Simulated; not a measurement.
Reactions of C$_{2}$H$_{4}$Si (`C#C[SiH3]`).

Gas-phase electronic energies from the program, PBE0-D4/def2-TZVP geometries. CCSD(T)/CBS adds triple-zeta CCSD(T) − MP2 to the extrapolated MP2 energy (def2 sets, frozen cores). This one scheme is used for every species. No spin–orbit coupling; open shells (•) take unrestricted orbitals. For Ge outer-core shells are correlated without core-valence functions, which leaves a few kJ/mol of doubt a bond. Scalar relativity is left out up to krypton. Each species was taken in one conformer, which may not be the lowest.

Task: Order these by ΔE at CCSD(T)/CBS, lowest first. (An estimate is asked.)
A. `C#C[SiH3]` + `O[SiH2][AlH][Cl]` → `C#C[SiH2][AlH][Cl]` + `O[SiH3]`
B. `C#C[SiH3]` + `OCF` → `C#COCF` + SiH₄
C. `C#C[SiH3]` + `[OH]`• → `C#C[SiH2]`• + H₂O
D. `C#C[SiH3]` + `[SiH3][SiH2][S][GeH3]` → `C#C[SiH2][GeH3]` + `[SiH3][SiH2]S`

Result: C (-124.8 kJ/mol), A (-10.8 kJ/mol), D (+35.0 kJ/mol), B (+148.2 kJ/mol).

Largest T1 diagnostic: 0.030, for `C#C[SiH2]`•, so its coupled-cluster energy is less sure.

Wall-clock times of runs on species here: PBE0-D4/def2-TZVP vibrational analysis (12 runs), 0.8 s to 2.4 min each. They ran on 2 to 4 threads of various AMD EPYC and Arm Neoverse processors (where recorded). Some shared hosts; development build.
